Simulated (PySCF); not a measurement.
**Correlation energy of Rn²⁺ (radon, charge +2)**

[Xe] 4f14 5d10 6s2 6p4, high-spin 3P determinant. Calculation: PySCF 2.14, in def2-QZVPPD with the def2 core potential (60 electrons); scalar relativity through the core potential. Frozen: 5s2 5p6 5d10; 6 electrons correlated.

```json
{"level": "CCSD", "correlation energy (mhartree)": "-102.63"}
{"level": "(T)", "correlation energy (mhartree)": "-2.61"}
{"level": "CCSD(T)", "correlation energy (mhartree)": "-105.24"}
```

Diagnostics: T1 = 0.0057, D1 = 0.0149, largest double amplitude 0.028.

Spin-orbit coupling is strong in this species (close to jj coupling), so the high-spin LS determinant is a model state, not a physical level.

Cost of the coupled-cluster step: about 24 core-seconds, for 6 correlated electrons.

Spin-orbit coupling is strong in this species, so the high-spin LS determinant is a model state.
